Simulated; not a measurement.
Reaction (redistribution): `FB(F)[SeH]` + `C[O][Ge]([F])([F])[O]C` → `C[O][Ge]([F])([F])[SeH]` + `COB(F)F`

Program: an electronic-structure code. Geometries: PBE0-D4/def2-TZVP. ΔE: electronic, gas phase. CCSD(T)/CBS adds triple-zeta CCSD(T) − MP2 to the extrapolated MP2 energy (def2 sets, frozen cores). DFT in def2-TZVPP. B3LYP here is the variant with VWN-RPA as its local correlation; programs differ in this. For Ge, Se outer-core shells are correlated without core-valence functions, which leaves a few kJ/mol of doubt a bond. Scalar relativity is left out up to krypton. One conformer a species, not always the lowest.

```tsv
level	ΔE (kcal/mol)	difference from CCSD(T)/CBS
PBE-D4	-25.1	-0.8
r2SCAN-D4	-24.9	-0.6
PBE0-D4	-25.7	-1.4
PBE	-25.3	-1.0
r2SCAN	-25.0	-0.7
PBE0	-25.9	-1.6
B3LYP	-26.5	-2.2
HF/def2-TZVPP	-26.3	-2.0
MP2/def2-TZVPP	-23.3	1.0
SCS-MP2/def2-TZVPP	-23.2	1.1
CCSD/def2-TZVPP	-23.8	0.5
CCSD(T)/def2-TZVPP	-23.3	1.0
HF/def2-QZVPP	-26.2	-1.9
MP2/def2-QZVPP	-23.8	0.5
HF/CBS(def2)	-26.2	-1.9
CCSD/CBS(def2)	-24.8	-0.5
CCSD(T)/CBS	-24.3	0
```

Largest T1 diagnostic among the species: 0.012.

In def2-TZVPP, CCSD(T) changes the Hartree–Fock value by +3.0 kcal/mol (the triples alone add +0.5 kcal/mol) and MP2 changes it by +3.0 kcal/mol.

CCSD(T)/CBS has its own doubt, a few kJ/mol and more with outer-core shells, so smaller differences from it don't rank the levels.

Wall times of runs on species here (5 to 13 atoms): PBE0-D4/def2-TZVPP single point (4 runs), 1.4 to 5.5 s each on 2 threads, plus one NVIDIA H100 GPU for 2 of the runs; PBE0-D4/def2-TZVP vibrational analysis (3 runs), 52 s to 2 min each on 2 threads, plus one NVIDIA H100 GPU for one of the runs. The processor was AMD EPYC 7R13 (where recorded). Some hosts and some GPUs were shared with other jobs. The program was a development build.
